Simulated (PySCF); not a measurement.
## Partial charges of `C#C[SiH2]N([SiH3])[SiH2]N=C`

C3H10N2Si3.
Atom-mapped SMILES: `[CH:1]#[C:2][SiH2:3][N:4]([SiH3:5])[SiH2:6][N:7]=[CH2:8]` (hydrogens: H9 on C1; H10, H11 on Si3; H12, H13, H14 on Si5; H15, H16 on Si6; H17, H18 on C8)

Geometry (GFN2-xTB, Å), atoms numbered from 1 in this order:
```
atom  x, y, z in Å
C1    -0.7904    2.6697    1.4294
C2    -1.0387    1.8289    0.6071
Si3   -1.4133    0.5322   -0.6641
N4    -0.5245   -0.9211   -0.2661
Si5   -1.2495   -2.5006   -0.2641
Si6    1.2022   -0.8731   -0.0533
N7     1.6781    0.7098   -0.5430
C8     2.3112    1.6100    0.0382
H9    -0.5755    3.4080    2.1488
H10   -1.0422    1.0328   -1.9900
H11   -2.8391    0.2038   -0.5755
H12   -0.6056   -3.2978    0.7798
H13   -2.6743   -2.3365    0.0131
H14   -1.0455   -3.1458   -1.5657
H15    1.8884   -1.7384   -1.0134
H16    1.5005   -1.2608    1.3306
H17    2.7136    1.5350    1.0528
H18    2.4960    2.5503   -0.4762
```

Density: PBE0/pcSseg-1 (PySCF); schemes: Mulliken, IAO, Hirshfeld and ESP-fitted. Isolated species at its GFN2-xTB geometry (one conformer only).

**Question.** Atoms with like bonding are taken together and averaged. Which atoms carry the highest charge in the Mulliken, IAO, Hirshfeld and ESP-fitted schemes?

**Answer.** All schemes agree: Mulliken Si6 (+0.886); IAO Si6 (+1.005); Hirshfeld Si6 (+0.388); ESP-fitted Si6 (+0.715).

**Question.** At which atom do the 4 schemes differ most?

**Answer.** At N4: from -1.084 (Mulliken) to -0.345 e (Hirshfeld), 0.739 e apart.

**Question.** Which atoms carry the lowest charge in the Mulliken, IAO, Hirshfeld and ESP-fitted schemes?

**Answer.** All schemes agree: Mulliken N4 (-1.084); IAO N4 (-1.041); Hirshfeld N4 (-0.345); ESP-fitted N4 (-0.560).

**Question.** Tabulate the Mulliken, IAO, Hirshfeld and ESP-fitted charges.

**Answer.** In e; atoms taken as equivalent share a row and are averaged (×n: the atom named and its like, n in all):

| atom | environment | Mulliken | IAO | Hirshfeld | ESP-fitted |
| --- | --- | --- | --- | --- | --- |
| C1 | terminal alkyne carbon | -0.208 | -0.198 | -0.088 | -0.303 |
| C2 | alkyne carbon | -0.183 | -0.329 | -0.152 | -0.206 |
| Si3 | SiH2 silicon | +0.853 | +0.901 | +0.382 | +0.612 |
| N4 | nitrogen bridging silicon atoms | -1.084 | -1.041 | -0.345 | -0.560 |
| Si5 | SiH3 silicon | +0.632 | +0.741 | +0.348 | +0.469 |
| Si6 | SiH2 silicon | +0.886 | +1.005 | +0.388 | +0.715 |
| N7 | C=N nitrogen | -0.588 | -0.526 | -0.221 | -0.544 |
| C8 | C=N carbon | +0.090 | -0.051 | +0.041 | +0.226 |
| H9 | alkyne hydrogen | +0.061 | +0.200 | +0.096 | +0.282 |
| H10/H11 | Si–H hydrogen | -0.085 | -0.124 | -0.073 | -0.107 |
| H12/H13/H14 | Si–H hydrogen | -0.092 | -0.131 | -0.077 | -0.102 |
| H15/H16 | Si–H hydrogen | -0.112 | -0.155 | -0.084 | -0.135 |
| H17 | hydrogen on a C=N carbon | +0.095 | +0.108 | +0.046 | +0.046 |
| H18 | hydrogen on a C=N carbon | +0.118 | +0.144 | +0.052 | +0.053 |

Mean size of the charges over all atoms: IAO 0.344 e, Mulliken 0.304 e, ESP-fitted 0.267 e, Hirshfeld 0.150 e. Each set sums to the total charge, 0, to within 0.001 e. The ESP scheme fits charges at the nuclei, held to the total charge, to the electrostatic potential on points at 1.4 to 2.0 times the van der Waals radii.

Some averages cover members that differ in this geometry: H10/H11, Mulliken -0.099 to -0.072; H12/H13/H14, ESP-fitted -0.112 to -0.085 e.

**Question.** Sum the charges by element.

**Answer.** 
| element | atoms | Mulliken | IAO | Hirshfeld | ESP-fitted |
| --- | --- | --- | --- | --- | --- |
| C | 3 | -0.302 | -0.579 | -0.200 | -0.284 |
| Si | 3 | +2.370 | +2.647 | +1.118 | +1.796 |
| N | 2 | -1.673 | -1.567 | -0.566 | -1.104 |
| H | 10 | -0.396 | -0.501 | -0.352 | -0.409 |

**Question.** How many electrons does the IAO scheme count on Si5?

**Answer.** Z − q = 14 − (+0.741) = 13.259.

**Question.** How closely do the schemes follow one another over all atoms?

**Answer.** Correlation coefficient and root-mean-square difference: Mulliken with IAO 0.99, 0.078 e; IAO with Hirshfeld 0.99, 0.287 e; Hirshfeld with ESP-fitted 0.97, 0.159 e; Mulliken with Hirshfeld 0.97, 0.265 e; IAO with ESP-fitted 0.96, 0.182 e; Mulliken with ESP-fitted 0.95, 0.163 e.

Timing: the PBE0/pcSseg-1 NMR shielding run behind this (18 atoms in its input) took 88 s on one thread of Arm Neoverse N1, with a peak memory of 0.94 GiB. The host was shared, so the time is rough.
